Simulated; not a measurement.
Reactions of `B[SiH2]CS[SiH3]`.

Computed with an electronic-structure code on PBE0-D4/def2-TZVP structures; ΔE is electronic, products minus reactants. CBS: MP2 limit from def2 TZ/QZ plus the TZ coupled-cluster correction, frozen cores. This one scheme is used for every species. Each species was taken in one conformer, which may not be the lowest. Close contacts that the SMILES don't draw, and that count in the energies: S···Al 2.52 Å in `[AlH2][SiH2]CS[SiH3]`; Cl···B 2.22 Å in `B[SiH2]CCl`.

Q: Order these by ΔE at CCSD(T)/CBS, lowest first. (Best estimate.)
A. `B[SiH2]CS[SiH3]` + `[AlH2][SiH]([SiH3])Cl` → `[AlH2][SiH2]CS[SiH3]` + `B[SiH]([SiH3])Cl`
B. `B[SiH2]CS[SiH3]` + `O[SiH2]F` → `B[SiH2]O[SiH2]F` + `CS[SiH3]`
C. `B[SiH2]CS[SiH3]` + `B/N=C\Cl` → `BC=NB` + `[SiH3]SC[SiH2]Cl`
D. `B[SiH2]CS[SiH3]` + `N[SiH3]` → `B[SiH2]N[SiH3]` + `CS[SiH3]`
E. `B[SiH2]CS[SiH3]` + `OC(S)S` → `OC(S)S[SiH3]` + `B[SiH2]CS`
F. `B[SiH2]CS[SiH3]` + `N[SiH2]F` → `B[SiH2]N[SiH2]F` + `CS[SiH3]`
G. `B[SiH2]CS[SiH3]` + HCl → `B[SiH2]CCl` + `[SiH3]S`
H. `B[SiH2]CS[SiH3]` + H–F → `B[SiH2]F` + `CS[SiH3]`

A: C (-169.1 kJ/mol), H (-131.8 kJ/mol), B (-109.3 kJ/mol), D (-61.6 kJ/mol), F (-53.4 kJ/mol), A (-45.2 kJ/mol), E (-4.6 kJ/mol), G (+13.9 kJ/mol).

Largest T1 diagnostic: 0.017, for `BC=NB`.

Wall times of runs on species here (2 to 14 atoms): PBE0-D4/def2-TZVP relaxation (22 runs), 0.65 s to 3.1 min each; PBE0-D4/def2-TZVP vibrational analysis (18 runs), 1.2 s to 4.3 min each. They ran on 2 to 4 threads of various Arm Neoverse and Intel Xeon processors (where recorded). Some hosts were shared, and the program was a development build.
